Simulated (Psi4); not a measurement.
Psi4 was given this input:
```
memory 2 GB

molecule mol {
1 2
Si    0.018948   -0.007538    1.342618
Si   -0.018948    0.007538   -1.342618
H     0.042382    1.423416    1.613667
H    -1.227613   -0.708252    1.619622
H     1.253222   -0.742212    1.584420
H    -0.011323   -1.423504   -1.614106
H    -1.268830    0.715356   -1.584350
H     1.519939    0.917112   -1.688411
}

set {
  basis 6-31g*
  reference uhf
  stability_analysis check
  scf_type pk
}

energy('scf')
print_variables()
```

Q: What does this run give for the nuclear repulsion energy, <S^2>, total energy?

A: 
```json
{
 "nuclear_repulsion_energy": "84.0155 Eh",
 "<S^2>": "0.754",
 "total_energy": "-580.9500 Eh"
}
```

These values belong to the state on which the SCF converged, which isn't shown to be the lowest.
